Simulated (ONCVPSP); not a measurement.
**Am (Z = 95) ONCV: all-electron and pseudo phase curves**

ONCVPSP 4.0.1 input, shortened (lines: element, Z, core and valence counts, functional; n l f; lmax; l rc ep ncon nbas qcut; lloc lpopt rc5 dvloc0; l nproj debl; icmod fcfact rcfact), LDA (Perdew-Zunger), fully relativistic:

```
  Am 95.00   14    3        3      upf
    1    0    2.00
    2    0    2.00
    2    1    6.00
    3    0    2.00
    3    1    6.00
    3    2   10.00
    4    0    2.00
    4    1    6.00
    4    2   10.00
    4    3   14.00
    5    0    2.00
    5    1    6.00
    5    2   10.00
    5    3    7.00
    6    0    2.00
    6    1    6.00
    7    0    2.00
    2
    0    2.40    0.00    4    7    6.40
    1    2.90    0.00    3    7    5.20
    2    2.40    0.27    3    7    4.10
    4    2    1.95    1.00
    0    2    2.80
    1    1    1.30
    2    2    3.20
    0    0.00    0.00
```

Open shells are filled in proportion to 2j + 1.

In the d channel the program set the typed energies aside and used 0.050, 3.250 Ha (j = l + 1/2; the other j can differ).

The phase is arctan(r·R′/R) of the radial function R(r), unwrapped; energies in Ha, scanned from -3 to 5 Ha. A pole is an energy at which the radial function vanishes at the test radius. The pseudo phase is shifted by a multiple of π to meet the all-electron one at the reference energy, and phase errors are pseudo minus all-electron; the curves can meet again beyond the range given. Levels narrower than the energy grid can be missing from the lists of poles.

Question: For each channel, where are the poles, and over which energies does the pseudopotential scatter like the atom?

Answer:

```
channel  radius (bohr)  reference energy (Ha)  poles, all-electron  poles, pseudo  unbroken range about the reference energy with phases within 0.05 rad  phase error 1 Ha above the reference energy (rad)
      s           2.44                  -0.15          -1.74, 2.82    -1.74, 2.79                                                              below 4.6                                             -0.001
   p3/2           2.94                  -0.75          -0.61, 2.38    -0.61, 1.88                                                              below 0.0                                             -0.140
   p1/2           2.94                  -1.15          -1.08, 1.84    -1.08, 1.62                                                             below -0.1                                             -0.038
   d5/2           2.44                   0.05                 1.19           1.18                                                        the whole range                                             -0.001
   d3/2           2.44                   0.05                 1.06           1.06                                                        the whole range                                             -0.001
```

Phases in the p3/2 channel:

```json
{"E (Ha)": "-2.98", "all-electron": "1.393", "pseudo": "1.393"}
{"E (Ha)": "-2.76", "all-electron": "1.383", "pseudo": "1.383"}
{"E (Ha)": "-2.54", "all-electron": "1.371", "pseudo": "1.371"}
{"E (Ha)": "-2.32", "all-electron": "1.356", "pseudo": "1.356"}
{"E (Ha)": "-2.10", "all-electron": "1.338", "pseudo": "1.337"}
{"E (Ha)": "-1.88", "all-electron": "1.313", "pseudo": "1.311"}
{"E (Ha)": "-1.66", "all-electron": "1.277", "pseudo": "1.275"}
{"E (Ha)": "-1.44", "all-electron": "1.218", "pseudo": "1.215"}
{"E (Ha)": "-1.22", "all-electron": "1.094", "pseudo": "1.088"}
{"E (Ha)": "-1.00", "all-electron": "0.586", "pseudo": "0.571"}
{"E (Ha)": "-0.78", "all-electron": "-1.238", "pseudo": "-1.238"}
{"E (Ha)": "-0.56", "all-electron": "-1.615", "pseudo": "-1.618"}
{"E (Ha)": "-0.34", "all-electron": "-1.754", "pseudo": "-1.763"}
{"E (Ha)": "-0.12", "all-electron": "-1.870", "pseudo": "-1.893"}
{"E (Ha)": "0.10", "all-electron": "-2.027", "pseudo": "-2.090"}
{"E (Ha)": "0.32", "all-electron": "-2.332", "pseudo": "-2.548"}
{"E (Ha)": "0.54", "all-electron": "-3.056", "pseudo": "-3.553"}
{"E (Ha)": "0.76", "all-electron": "-3.903", "pseudo": "-4.188"}
{"E (Ha)": "0.98", "all-electron": "-4.278", "pseudo": "-4.426"}
{"E (Ha)": "1.20", "all-electron": "-4.444", "pseudo": "-4.542"}
{"E (Ha)": "1.42", "all-electron": "-4.536", "pseudo": "-4.614"}
{"E (Ha)": "1.64", "all-electron": "-4.596", "pseudo": "-4.666"}
{"E (Ha)": "1.86", "all-electron": "-4.639", "pseudo": "-4.708"}
{"E (Ha)": "2.08", "all-electron": "-4.673", "pseudo": "-4.748"}
{"E (Ha)": "2.30", "all-electron": "-4.702", "pseudo": "-4.791"}
{"E (Ha)": "2.52", "all-electron": "-4.729", "pseudo": "-4.845"}
{"E (Ha)": "2.74", "all-electron": "-4.755", "pseudo": "-4.927"}
{"E (Ha)": "2.96", "all-electron": "-4.783", "pseudo": "-5.094"}
{"E (Ha)": "3.18", "all-electron": "-4.816", "pseudo": "-5.658"}
{"E (Ha)": "3.40", "all-electron": "-4.857", "pseudo": "-7.044"}
{"E (Ha)": "3.62", "all-electron": "-4.918", "pseudo": "-7.497"}
{"E (Ha)": "3.84", "all-electron": "-5.021", "pseudo": "-7.641"}
{"E (Ha)": "4.06", "all-electron": "-5.253", "pseudo": "-7.712"}
{"E (Ha)": "4.28", "all-electron": "-6.006", "pseudo": "-7.755"}
{"E (Ha)": "4.50", "all-electron": "-7.106", "pseudo": "-7.786"}
{"E (Ha)": "4.72", "all-electron": "-7.471", "pseudo": "-7.810"}
{"E (Ha)": "4.94", "all-electron": "-7.609", "pseudo": "-7.831"}
```

The ONCVPSP run behind this needed 11 s (wall time) on one thread (processor not recorded).
